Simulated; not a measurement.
Ideal-gas functions of CH₅FGeS, SMILES `[CH3][GeH]([F])[SH]` at 500 K and 1 bar, from a frequency run at PBE0-D4/def2-TZVP.

Molar mass 140.73 g/mol, point group C1 (symmetry number 1), electronic degeneracy 1, moments of inertia 97.027, 187.22, 241.75 u Å². Harmonic wavenumbers (cm⁻¹, unscaled): 117, 142, 185, 197, 202, 414, 609, 622, 679, 713, 795, 821, 849, 1266, 1447, 1450, 2175, 2713, 3068, 3164, 3167.

Use S(trans) = R[1.5 ln M + 2.5 ln T − 1.1517]; rotational temperatures θ = 24.2544 K / I; S(rot) = R[ln(√π/σ · √(T³/θAθBθC)) + 1.5]; for each mode x = 1.438777 ν̃/T, S = R[x/(eˣ − 1) − ln(1 − e⁻ˣ)] and H = RT x/(eˣ − 1); 1 cm⁻¹ = 0.0119627 kJ/mol; R = 8.31446 J/(mol·K).

**Question.** By hand: the entropy, in J/(mol·K).

**Answer.** Translation 181.3. Rotation: θ = 0.25, 0.1296, 0.1003 K, giving 118.6. Vibration, mode by mode: 17.41, 15.81, 13.65, 13.14, 12.94, 7.33, 4.64, 4.50, 3.95, 3.66, 3.04, 2.86, 2.69, 1.03, 0.68, 0.67, 0.12, 0.03, 0.01, 0.01, 0.01, in all 108.2. Electronic 0.0. Sum 408.1 J/(mol·K).

**Question.** By hand: H − E and G − E in kJ/mol, counted from the electronic energy.

**Answer.** Zero-point energy ½ × 24795 × 0.0119627 = 148.3; thermal vibration 28.0; translation, rotation and pV give 4 RT = 16.6. H − E = 192.9 kJ/mol, and G − E = 192.9 − 500 × 408.1/1000 = -11.2 kJ/mol.

Vibration gives 27 % of the entropy, 33.2 J/(mol·K) of it from the modes under 150 cm⁻¹: soft modes count most, and the harmonic formula is weakest for them. The sum counts one conformer and one mirror image; others add a mixing term.

Wall times of runs on this molecule (9 atoms): PBE0-D4/def2-TZVP relaxation, 12 s; PBE0-D4/def2-TZVP vibrational analysis, 62 s. They ran on 4 threads of Intel Xeon Platinum 8581C. The hosts were shared, so the times are rough. The program was a development build.
